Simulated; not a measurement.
Excited configurations of At2+: one electron is placed in a higher orbital outside [Hg] 6p2. The ground configuration is [Hg] 6p3. Method: Dirac Kohn-Sham, PBE, spin-unpolarised, spherical densities, finite nucleus; open shells fill j = l - 1/2 first; Fermi nuclear charge, rms radius 5.5391 fm; computed with a radial shooting solver on a logarithmic mesh with Libxc functionals. Excitation = E - E(ground); binding = E(ion) - E, where the ion is the core of charge +3; n* = 3/sqrt(2 binding) in atomic units, and the quantum defect is n - n*.

| outer orbital | excitation (eV) | binding (eV) | n* | quantum defect | eigenvalue (eV) | <r> (bohr) |
|---|---|---|---|---|---|---|
| 5f5/2 | 16.504 | 9.569 | 3.577 | 1.423 | -6.751 | 3.917 |
| 6d3/2 | 11.871 | 14.201 | 2.936 | 3.064 | -11.186 | 3.565 |
| 6f5/2 | 19.656 | 6.417 | 4.368 | 1.632 | -5.215 | 7.638 |
| 7s1/2 | 11.077 | 14.996 | 2.858 | 4.142 | -12.643 | 4.270 |
| 7p1/2 | 13.907 | 12.165 | 3.173 | 3.827 | -10.235 | 4.962 |
| 7d3/2 | 18.211 | 7.861 | 3.947 | 3.053 | -6.610 | 7.148 |
| 7f5/2 | 21.674 | 4.399 | 5.276 | 1.724 | -3.693 | 12.24 |

The Delta-SCF ionisation energy is 26.073 eV (NIST Atomic Spectra Database: 26.58 eV, semi-empirical). Self-interaction in the functional shifts the binding energies and quantum defects, so they are the method's values and not measured ones. Spin polarisation and multiplet splitting are left out, so open shells lie too high by an amount that depends on their filling.

Beside tabulated values, note that spin-unpolarised runs miss the spin-polarisation part of the exchange energy of open shells.

Time and hardware: 9 timed runs behind this took 0.15 to 0.18 s of wall time each (median 0.17 s), on one thread (processor not recorded).
